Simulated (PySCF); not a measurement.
PySCF job for C₂H₄BNO₂, SMILES OB(O)CC#N, r2SCAN/def2-TZVP. Geometry optimised at B3LYP-D3(BJ)/def2-SVP. Other conformers were not sampled.

```python
import numpy as np
from pyscf import gto, scf, dft, lo
from pyscf.data import radii
from pyscf.prop.polarizability import rks as pol

mol = gto.M(
    atom='''
    N    -0.31616217    2.57611532   -0.00000000
    C     0.32305938    1.60808279   -0.00000000
    C     1.00525798    0.32345794    0.00000000
    B    -0.03310894   -0.89866969    0.00000000
    O    -1.37887272   -0.72529218    0.00000000
    O     0.49539016   -2.14691397   -0.00000000
    H     1.66105999    0.24125686   -0.88318287
    H     1.66105999    0.24125686    0.88318288
    H    -1.66056722    0.20068890   -0.00000001
    H    -0.18491654   -2.83425664    0.00000000
    ''',
    basis='def2-TZVP',
    charge=0,
    spin=0,
    symmetry=True,
    max_memory=1600,
    verbose=4,
)
mf = dft.RKS(mol, xc='r2scan').density_fit(auxbasis='def2-universal-jkfit')
mf.grids.level = 4
mf.conv_tol = 1e-10
mf.max_cycle = 100
mf.kernel()
mf.analyze()

# [left out here: the lines that compute and print the populations, bond orders and multipoles]
```

It prints:

```
[...]
MO #161 (A" #52), energy= 4.00400364293598 occ= 0
MO #162 (A' #110), energy= 4.05402427587589 occ= 0
MO #163 (A" #53), energy= 4.06643727125003 occ= 0
MO #164 (A' #111), energy= 4.08338822357586 occ= 0
MO #165 (A' #112), energy= 4.1926641406232 occ= 0
MO #166 (A' #113), energy= 4.30910170087814 occ= 0
MO #167 (A' #114), energy= 4.40528961895593 occ= 0
MO #168 (A" #54), energy= 4.50621300550096 occ= 0
MO #169 (A' #115), energy= 4.5752907781477 occ= 0
MO #170 (A" #55), energy= 4.62220738649945 occ= 0
MO #171 (A' #116), energy= 4.6348145433149 occ= 0
MO #172 (A" #56), energy= 4.80040683795403 occ= 0
MO #173 (A' #117), energy= 4.80246148726991 occ= 0
MO #174 (A' #118), energy= 5.00683679419519 occ= 0
MO #175 (A" #57), energy= 5.24441561085683 occ= 0
MO #176 (A" #58), energy= 5.27072699393427 occ= 0
MO #177 (A" #59), energy= 5.31645698352007 occ= 0
MO #178 (A' #119), energy= 5.32536199965172 occ= 0
MO #179 (A' #120), energy= 5.3778783820797 occ= 0
MO #180 (A" #60), energy= 5.46495904641703 occ= 0
MO #181 (A' #121), energy= 5.47182819622385 occ= 0
MO #182 (A" #61), energy= 5.53927302115891 occ= 0
MO #183 (A' #122), energy= 5.6515574118919 occ= 0
MO #184 (A" #62), energy= 5.6834247339421 occ= 0
MO #185 (A' #123), energy= 5.6849375282498 occ= 0
MO #186 (A' #124), energy= 5.73918883271953 occ= 0
MO #187 (A" #63), energy= 5.81497226791793 occ= 0
MO #188 (A' #125), energy= 5.83706209942196 occ= 0
MO #189 (A" #64), energy= 5.84610627927995 occ= 0
MO #190 (A' #126), energy= 5.95982006203161 occ= 0
MO #191 (A' #127), energy= 6.14383628513822 occ= 0
MO #192 (A' #128), energy= 6.35242992276928 occ= 0
MO #193 (A' #129), energy= 6.3781525796433 occ= 0
MO #194 (A' #130), energy= 6.44516109656656 occ= 0
MO #195 (A" #65), energy= 6.44648518822096 occ= 0
MO #196 (A" #66), energy= 6.55930708535725 occ= 0
MO #197 (A" #67), energy= 6.74538126517344 occ= 0
MO #198 (A' #131), energy= 6.80816664319841 occ= 0
MO #199 (A" #68), energy= 6.82243707120111 occ= 0
MO #200 (A' #132), energy= 6.8435924022215 occ= 0
MO #201 (A' #133), energy= 6.9461505075502 occ= 0
MO #202 (A' #134), energy= 7.03904508191525 occ= 0
MO #203 (A' #135), energy= 7.3335913092983 occ= 0
MO #204 (A' #136), energy= 7.4464820766538 occ= 0
MO #205 (A' #137), energy= 15.8614701103926 occ= 0
MO #206 (A' #138), energy= 22.5022374135827 occ= 0
MO #207 (A' #139), energy= 23.3411292071567 occ= 0
MO #208 (A' #140), energy= 32.1588118707707 occ= 0
MO #209 (A' #141), energy= 43.509803436373 occ= 0
MO #210 (A' #142), energy= 43.6560242317549 occ= 0
 ** Mulliken pop on meta-lowdin orthogonal AOs  **
 ** Mulliken pop  **
pop of  0 N 1s            1.99992
pop of  0 N 2s            1.57575
pop of  0 N 3s            0.01605
pop of  0 N 4s            0.00031
pop of  0 N 5s            0.00013
pop of  0 N 2px           1.20400
pop of  0 N 2py           1.35161
pop of  0 N 2pz           1.08631
pop of  0 N 3px           0.00119
pop of  0 N 3py           0.00150
pop of  0 N 3pz           0.00045
pop of  0 N 4px           0.00037
pop of  0 N 4py           0.00094
pop of  0 N 4pz           0.00005
pop of  0 N 3dxy          0.00655
pop of  0 N 3dyz          0.00191
pop of  0 N 3dz^2         0.00247
pop of  0 N 3dxz          0.00068
pop of  0 N 3dx2-y2       0.00329
pop of  0 N 4dxy          0.00022
pop of  0 N 4dyz          0.00001
pop of  0 N 4dz^2         0.00010
pop of  0 N 4dxz          0.00001
pop of  0 N 4dx2-y2       0.00008
pop of  0 N 4f-3          0.00012
pop of  0 N 4f-2          0.00006
pop of  0 N 4f-1          0.00028
pop of  0 N 4f+0          0.00005
pop of  0 N 4f+1          0.00012
pop of  0 N 4f+2          0.00002
pop of  0 N 4f+3          0.00063
pop of  1 C 1s            1.99991
pop of  1 C 2s            0.96069
pop of  1 C 3s            0.00934
pop of  1 C 4s            0.00061
pop of  1 C 5s            0.00021
pop of  1 C 2px           0.95763
pop of  1 C 2py           0.98775
pop of  1 C 2pz           0.94289
pop of  1 C 3px           0.00532
pop of  1 C 3py           0.01077
pop of  1 C 3pz           0.00202
pop of  1 C 4px           0.00040
pop of  1 C 4py           0.00041
pop of  1 C 4pz           0.00021
pop of  1 C 3dxy          0.00161
pop of  1 C 3dyz          0.00080
pop of  1 C 3dz^2         0.00089
pop of  1 C 3dxz          0.00087
pop of  1 C 3dx2-y2       0.00203
pop of  1 C 4dxy          0.00033
pop of  1 C 4dyz          0.00038
pop of  1 C 4dz^2         0.00007
pop of  1 C 4dxz          0.00007
pop of  1 C 4dx2-y2       0.00032
pop of  1 C 4f-3          0.00077
pop of  1 C 4f-2          0.00040
pop of  1 C 4f-1          0.00111
pop of  1 C 4f+0          0.00034
pop of  1 C 4f+1          0.00043
pop of  1 C 4f+2          0.00011
pop of  1 C 4f+3          0.00230
pop of  2 C 1s            1.99990
pop of  2 C 2s            1.01389
pop of  2 C 3s            0.00240
pop of  2 C 4s            0.00200
pop of  2 C 5s            0.00014
pop of  2 C 2px           1.14425
pop of  2 C 2py           1.05773
pop of  2 C 2pz           1.13599
pop of  2 C 3px           0.00257
pop of  2 C 3py           0.00359
pop of  2 C 3pz           0.00214
pop of  2 C 4px           0.00075
pop of  2 C 4py           0.00165
pop of  2 C 4pz           0.00078
pop of  2 C 3dxy          0.00120
pop of  2 C 3dyz          0.00013
pop of  2 C 3dz^2         0.00121
pop of  2 C 3dxz          0.00075
pop of  2 C 3dx2-y2       0.00053
pop of  2 C 4dxy          0.00016
pop of  2 C 4dyz          0.00013
pop of  2 C 4dz^2         0.00016
pop of  2 C 4dxz          0.00037
pop of  2 C 4dx2-y2       0.00046
pop of  2 C 4f-3          0.00015
pop of  2 C 4f-2          0.00002
pop of  2 C 4f-1          0.00005
pop of  2 C 4f+0          0.00005
pop of  2 C 4f+1          0.00132
pop of  2 C 4f+2          0.00008
pop of  2 C 4f+3          0.00072
pop of  3 B 1s            1.99968
pop of  3 B 2s            0.66031
pop of  3 B 3s            0.00622
pop of  3 B 4s            0.00046
pop of  3 B 5s            0.00130
pop of  3 B 2px           0.64415
pop of  3 B 2py           0.67181
pop of  3 B 2pz           0.47729
pop of  3 B 3px           0.01577
pop of  3 B 3py           0.00970
pop of  3 B 3pz           0.00343
pop of  3 B 4px           0.00209
pop of  3 B 4py           0.00214
pop of  3 B 4pz           0.00018
pop of  3 B 3dxy          0.00341
pop of  3 B 3dyz          0.00362
pop of  3 B 3dz^2         0.00113
pop of  3 B 3dxz          0.00336
pop of  3 B 3dx2-y2       0.00195
pop of  3 B 4dxy          0.00082
pop of  3 B 4dyz          0.00021
pop of  3 B 4dz^2         0.00017
pop of  3 B 4dxz          0.00019
pop of  3 B 4dx2-y2       0.00102
pop of  3 B 4f-3          0.00032
pop of  3 B 4f-2          0.00008
pop of  3 B 4f-1          0.00089
pop of  3 B 4f+0          0.00065
pop of  3 B 4f+1          0.00057
pop of  3 B 4f+2          0.00009
pop of  3 B 4f+3          0.00041
pop of  4 O 1s            1.99995
pop of  4 O 2s            1.57127
pop of  4 O 3s            0.00310
pop of  4 O 4s            0.00093
pop of  4 O 5s            0.00003
pop of  4 O 2px           1.61621
pop of  4 O 2py           1.53878
pop of  4 O 2pz           1.76462
pop of  4 O 3px           0.00387
pop of  4 O 3py           0.00460
pop of  4 O 3pz           0.00180
pop of  4 O 4px           0.00034
pop of  4 O 4py           0.00060
pop of  4 O 4pz           0.00039
pop of  4 O 3dxy          0.00120
pop of  4 O 3dyz          0.00094
pop of  4 O 3dz^2         0.00296
pop of  4 O 3dxz          0.00125
pop of  4 O 3dx2-y2       0.00456
pop of  4 O 4dxy          0.00011
pop of  4 O 4dyz          0.00007
pop of  4 O 4dz^2         0.00034
pop of  4 O 4dxz          0.00008
pop of  4 O 4dx2-y2       0.00027
pop of  4 O 4f-3          0.00019
pop of  4 O 4f-2          0.00003
pop of  4 O 4f-1          0.00024
pop of  4 O 4f+0          0.00014
pop of  4 O 4f+1          0.00020
pop of  4 O 4f+2          0.00001
pop of  4 O 4f+3          0.00046
pop of  5 O 1s            1.99995
pop of  5 O 2s            1.57373
pop of  5 O 3s            0.00318
pop of  5 O 4s            0.00098
pop of  5 O 5s            0.00003
pop of  5 O 2px           1.70171
pop of  5 O 2py           1.44240
pop of  5 O 2pz           1.77193
pop of  5 O 3px           0.00378
pop of  5 O 3py           0.00500
pop of  5 O 3pz           0.00184
pop of  5 O 4px           0.00084
pop of  5 O 4py           0.00025
pop of  5 O 4pz           0.00039
pop of  5 O 3dxy          0.00382
pop of  5 O 3dyz          0.00031
pop of  5 O 3dz^2         0.00306
pop of  5 O 3dxz          0.00186
pop of  5 O 3dx2-y2       0.00186
pop of  5 O 4dxy          0.00017
pop of  5 O 4dyz          0.00004
pop of  5 O 4dz^2         0.00035
pop of  5 O 4dxz          0.00010
pop of  5 O 4dx2-y2       0.00017
pop of  5 O 4f-3          0.00020
pop of  5 O 4f-2          0.00000
pop of  5 O 4f-1          0.00023
pop of  5 O 4f+0          0.00014
pop of  5 O 4f+1          0.00021
pop of  5 O 4f+2          0.00004
pop of  5 O 4f+3          0.00045
pop of  6 H 1s            0.81871
pop of  6 H 2s            0.00512
pop of  6 H 3s            0.00261
pop of  6 H 2px           0.00034
pop of  6 H 2py           0.00012
pop of  6 H 2pz           0.00038
pop of  7 H 1s            0.81871
pop of  7 H 2s            0.00512
pop of  7 H 3s            0.00261
pop of  7 H 2px           0.00034
pop of  7 H 2py           0.00012
pop of  7 H 2pz           0.00038
pop of  8 H 1s            0.61518
pop of  8 H 2s            0.00788
pop of  8 H 3s            0.00602
pop of  8 H 2px           0.00100
pop of  8 H 2py           0.00089
pop of  8 H 2pz           0.00151
pop of  9 H 1s            0.62231
pop of  9 H 2s            0.00800
pop of  9 H 3s            0.00596
pop of  9 H 2px           0.00103
pop of  9 H 2py           0.00076
pop of  9 H 2pz           0.00147
 [note: PySCF takes these on meta-Lowdin orbitals]
 ** Mulliken atomic charges  **
charge of    0N =     -0.25519
charge of    1C =      0.10903
charge of    2C =     -0.37527
charge of    3B =      0.48658
charge of    4O =     -0.51958
charge of    5O =     -0.51900
charge of    6H =      0.17272
charge of    7H =      0.17272
charge of    8H =      0.36753
charge of    9H =      0.36047
Dipole moment(X, Y, Z, Debye):  0.89063, -2.86088,  0.00000
Mulliken charges [-0.08   -0.1841 -0.1961  0.329  -0.4195 -0.434   0.1552  0.1552  0.3416
  0.3328] spin [0. 0. 0. 0. 0. 0. 0. 0. 0. 0.]
lowdin charges [ 0.0388 -0.2027 -0.1753 -0.8955  0.2056  0.2037  0.1918  0.1918  0.222
  0.2196] spin [0. 0. 0. 0. 0. 0. 0. 0. 0. 0.]
meta_lowdin charges [-0.2552  0.109  -0.3753  0.4866 -0.5196 -0.519   0.1727  0.1727  0.3675
  0.3605] spin [0. 0. 0. 0. 0. 0. 0. 0. 0. 0.]
IAO charges [-0.2773  0.1447 -0.4875  0.5605 -0.5581 -0.5572  0.2042  0.2042  0.3873
  0.3794] spin [0. 0. 0. 0. 0. 0. 0. 0. 0. 0.]
bond order N1-C2: Mayer 2.995, Wiberg (Lowdin) 3.302
bond order N1-C3: Mayer 0.013, Wiberg (Lowdin) 0.240
bond order C2-C3: Mayer 0.981, Wiberg (Lowdin) 1.321
bond order C2-B4: Mayer 0.029, Wiberg (Lowdin) 0.222
bond order C3-B4: Mayer 0.941, Wiberg (Lowdin) 1.111
bond order B4-O5: Mayer 1.363, Wiberg (Lowdin) 2.012
bond order C3-O6: Mayer -0.004, Wiberg (Lowdin) 0.107
bond order B4-O6: Mayer 1.341, Wiberg (Lowdin) 2.006
bond order O5-O6: Mayer 0.016, Wiberg (Lowdin) 0.107
bond order C3-H7: Mayer 0.923, Wiberg (Lowdin) 0.775
bond order B4-H7: Mayer 0.023, Wiberg (Lowdin) 0.109
bond order C3-H8: Mayer 0.923, Wiberg (Lowdin) 0.775
bond order B4-H8: Mayer 0.023, Wiberg (Lowdin) 0.109
bond order B4-H9: Mayer 0.027, Wiberg (Lowdin) 0.145
bond order O5-H9: Mayer 0.851, Wiberg (Lowdin) 0.925
bond order B4-H10: Mayer 0.027, Wiberg (Lowdin) 0.151
bond order O6-H10: Mayer 0.867, Wiberg (Lowdin) 0.934
dipole / D [ 0.8906 -2.8609  0.    ] traceless quadrupole (Buckingham) / D A [[ 4.3321  5.3563  0.    ]
 [ 5.3563 -8.7592  0.    ]
 [ 0.      0.      4.4271]]
ESP charges [-0.4894  0.3986 -0.6084  0.7424 -0.7017 -0.6879  0.2216  0.2216  0.4462
  0.4569]
Isotropic polarizability 46.9585533441
Polarizability anisotropy 22.8354563477
 [note: both in bohr^3. PySCF takes this anisotropy from the diagonal elements alone (46.64, 60.30, 33.94); it leaves out the xy element, -6.19 in this frame, so the rotation-invariant anisotropy is larger]
```

The calculation finished and met its thresholds.
